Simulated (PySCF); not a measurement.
HfI3, doublet, geometry from GFN2-xTB (such geometries of metal compounds can be far from the true shape) (the multiplicity is a formal guess) (core potentials on Hf, I).

Here is a job for PySCF.
```python
from pyscf import gto, scf, dft

mol = gto.Mole()
mol.atom = '''
    Hf   -0.00000000   -0.00000000    0.00000000
    I    -2.14756836   -1.65290516   -0.26259166
    I    -0.03372030    2.46863083   -1.14796536
    I     2.18128866   -0.81572567    1.41055703
'''
mol.basis = 'def2-svpd'
mol.ecp = {'Hf': 'def2-svpd', 'I': 'def2-svpd'}
mol.spin = 1
mol.verbose = 4
mol.build()

mf = dft.UKS(mol)
mf.xc = 'pbe0'
mf = mf.density_fit(auxbasis='def2-universal-jkfit')
mf.kernel()
```

Task: What Mulliken (on the basis functions themselves) charges in atom order does DF-PBE0/def2-SVPD (PySCF) give?

Result: Hf1 0.95, I2 -0.32, I3 -0.32, I4 -0.32

Task: Predict the nuclear repulsion energy from DF-PBE0/def2-SVPD.

Result: 385.3198 Eh

Task: What is the computed dipole moment (DF-PBE0/def2-SVPD)?

Result: 0.00 D

These values belong to the state on which the SCF converged, which isn't shown to be the lowest.

Task: Roughly what does it cost on one core?

Result: around 20 core-seconds (rough).
